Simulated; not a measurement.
All-electron atom: Np19+ in [Xe] 4f14 5d6 (the NIST ground configuration). Method: scalar-relativistic Kohn-Sham, LB94 model potential, spin-polarised, spherical densities, finite nucleus; open shells are filled with parallel spins first (spin-orbit coupling, left out, can overturn this in heavy ions); Fermi nuclear charge, rms radius 5.7436 fm; computed with a radial shooting solver on a logarithmic mesh with Libxc functionals.

Normalised radial functions P(r) = r R(r), r in bohr:

r,6s down
0.0005383,0.0634
0.0007122,0.0765
0.0009424,0.0916
0.001237,0.1082
0.001637,0.1267
0.002165,0.1457
0.002865,0.1636
0.003791,0.1775
0.005016,0.1829
0.006584,0.1743
0.008711,0.1440
0.01153,0.0852
0.01525,-0.0046
0.02018,-0.1166
0.0267,-0.2232
0.03505,-0.2734
0.04637,-0.2117
0.06135,-0.0101
0.08118,0.2553
0.1074,0.3833
0.1421,0.1754
0.1865,-0.2735
0.2468,-0.5294
0.3266,-0.1547
0.4321,0.5526
0.5717,0.6741
0.7504,-0.1228
0.9929,-1.0454
1.314,-1.0796
1.738,-0.4858
2.3,-0.0938
3.043,-0.0065

6s down (empty): eigenvalue -370.92 eV, 5 radial nodes at r = 0.0151, 0.0620, 0.159, 0.347, 0.727 bohr, <r> = 1.14 bohr, 90 % of the charge inside 1.58 bohr.

Timing: the calculation behind this took 0.56 s (wall time) on one thread (processor not recorded).
